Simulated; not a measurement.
Numerical settings for neutral moscovium, [Rn] 5f14 6d10 7s2 7p3. Calculated with a radial shooting solver on a logarithmic mesh with Libxc functionals: Dirac Kohn-Sham, LDA (Slater exchange, Perdew-Wang correlation), spin-unpolarised, spherical densities, finite nucleus; open shells fill j = l - 1/2 first; Fermi nuclear charge, rms radius 6.1 fm (estimated from 0.836 A^(1/3) + 0.57 fm). The defaults (mesh step 0.008 in ln r, mesh end at 40 bohr or more with all orbitals vanishing there, Anderson mixing 0.5 over 9 steps, residual threshold near 1e-9 with the energy settled to 1e-9 hartree or 1e-11 of itself, here a cap of 73 iterations) give E = -50955.198 hartree and 7p3/2 at -2.784 eV in 15 iterations. Run on one thread of a shared host, so times are rough (Intel(R) Xeon(R) Platinum 8488C): 0.24 s of CPU time, 0.24 s wall, 15 iterations on 2440 mesh points. Changes against that run (0 stands for a change within the tolerance of the run):

| setting | iterations | converged | E (mhartree) | e(7p3/2) (meV) | CPU (s) |
|---|---|---|---|---|---|
| mesh step in ln r 0.005 | 15 | yes | 0 | 0 | 0.36 |
| mesh step in ln r 0.003 | 15 | yes | 0 | 0 | 0.58 |
| mesh step in ln r 0.05 | 15 | yes | +1.43 | -0.00826 | 0.05 |
| mesh end (bohr) 400 | 15 | yes | 0 | 0 | 0.23 |
| mesh end (bohr) 2 | 14 | level above zero | +2.72e+04 | +1.76e+05 | 0.17 |
| residual threshold 1e-05 | 11 | yes | 0 | -0.0698 | 0.2 |
| residual threshold 0.001 | 8 | yes | 0 | +0.232 | 0.16 |
| mixing 2.5 | 18 | yes | 0 | 0 | 0.28 |
| linear mixing, mixing 0.2 | 73 | no | 0 | 0 | 0.83 |
| linear mixing, mixing 0.05 | 73 | no | +1.85 | -59 | 0.96 |
| mixing history 20 | 17 | yes | 0 | 0 | 0.26 |
| iteration cap 8 | 8 | no | 0 | +1.32 | 0.14 |

Settled on a wrong energy, with an occupied level pushed above zero by the early mesh end: mesh end (bohr) 2 (+27.2 hartree). Apart from these: settings that end as converged yet miss the energy by more than 1 mhartree: mesh step in ln r 0.05 (+0.00143 hartree). A mesh that ends early acts as a hard wall.
